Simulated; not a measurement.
The gradient vanishes at this geometry of [GeH3(OH)2]−.

```xyz
8

Ge    -0.0320     0.0000    -0.0126
O      0.0726     0.0000     1.9522
H     -0.8264     0.0000     2.3076
O      0.0260     0.0000    -1.9818
H      0.9559     0.0000    -2.2382
H      1.5185     0.0000     0.0296
H     -0.8573     1.3112    -0.0285
H     -0.8573    -1.3112    -0.0285
```
Charge -1, spin multiplicity 1.

**Question.** Minimum or saddle, according to frozen-core MP2/def2-TZVPD, restricted as run?

**Answer.** First-order saddle, 163i cm⁻¹. Harmonic wavenumbers (cm⁻¹): 163i, 112, 207, 272, 427, 438, 740, 753, 768, 859, 910, 993, 1023, 2067, 2079, 2093, 3807, 3838. The lowest imaginary mode moves mainly H5. Stepping along it and relaxing lowers the energy by 0.30 kcal/mol: the bonds are kept, in a shape that is trigonal bipyramidal, trans O/O (that point against this one: another conformation, H–Ge–O–H torsions 49/69/173° against 0/58/122/180°), and the point group is then C2 (minimum).
